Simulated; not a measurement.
`O=C(O[SiH3])[SiH2]F` + H₂ → `O=C([SiH3])O[SiH3]` + H–F  (hydrogenolysis of the Si–F bond)

Program: an electronic-structure code. Geometries: PBE0-D4/def2-TZVP. ΔE: electronic, gas phase. CBS: MP2 limit from def2 TZ/QZ plus the TZ coupled-cluster correction, frozen cores. This one scheme is used for every species. Functionals use def2-TZVPP. B3LYP here is the variant with VWN-RPA as its local correlation; programs differ in this. One conformer a species, not always the lowest.

`O=C(O[SiH3])[SiH2]F`:

```xyz
11

O     0.036    1.512   -0.336
C    -0.049    0.310   -0.418
O     0.076   -0.495    0.637
Si    0.365    0.216    2.156
Si   -0.376   -0.484   -2.123
F    -0.438   -2.074   -2.018
H     1.649    0.951    2.138
H     0.441   -0.955    3.056
H    -0.763    1.096    2.530
H     0.738   -0.099   -3.015
H    -1.679    0.021   -2.606
```

H₂:

Cartesian coordinates in Å:
```
H 0.203 -0.208 -0.234
H -0.203 0.208 0.234
```

`O=C([SiH3])O[SiH3]`:

Z-matrix (Å, degrees):
```
Si
C 1 1.922
H 1 1.482 2 106.7
H 1 1.482 2 111.2 3 121.0
H 1 1.482 2 106.7 3 -118.0
O 2 1.340 1 116.0 3 -120.8
O 2 1.205 1 122.2 3 59.2
Si 6 1.701 2 117.0 1 180.0
H 8 1.479 6 110.5 2 62.0
H 8 1.480 6 102.6 2 -180.0
H 8 1.479 6 110.5 2 -62.0
```

H–F:

Z-matrix (Å, degrees):
```
F
H 1 0.920
```

**Question.** Is it downhill or uphill in electronic energy at CCSD(T)/CBS, and by how much? (Best estimate.)

**Answer.** The program gave: Uphill: ΔE = +1.12 eV.

**Question.** What do these levels give: r2SCAN-D4, PBE0-D4, ωB97M-V, B3LYP, SCS-MP2/def2-TZVPP, CCSD(T)/def2-TZVPP, HF/def2-QZVPP, MP2/def2-QZVPP, SCS-MP2/def2-QZVPP, HF/CBS(def2), MP2/CBS(def2), CCSD/CBS(def2)? (Estimate.)

**Answer.** The calculation gave: r2SCAN-D4 1.20, PBE0-D4 1.05, ωB97M-V 1.16, B3LYP 1.15, SCS-MP2/def2-TZVPP 1.16, CCSD(T)/def2-TZVPP 1.11, HF/def2-QZVPP 1.17, MP2/def2-QZVPP 1.18, SCS-MP2/def2-QZVPP 1.18, HF/CBS(def2) 1.18, MP2/CBS(def2) 1.18, CCSD/CBS(def2) 1.11 eV.

Largest T1 diagnostic among the species: 0.016.

Wall-clock times of runs on species here (2 to 11 atoms): B97M-V/def2-TZVPP single point (2 runs), 0.15 to 0.45 s each on 2 threads; PBE0-D4/def2-TZVPP single point (4 runs), 0.05 to 3.4 s each on 2 to 4 threads; wB97M-V/def2-TZVPP single point (4 runs), 0.15 to 13 s each on 2 to 4 threads; CCSD(T)/def2-TZVPP single point (4 runs), 0.1 s to 4.2 min each on 2 to 4 threads. They ran on Arm Neoverse V1 or Arm Neoverse V2 (where recorded). Some hosts were shared, and the program was a development build.
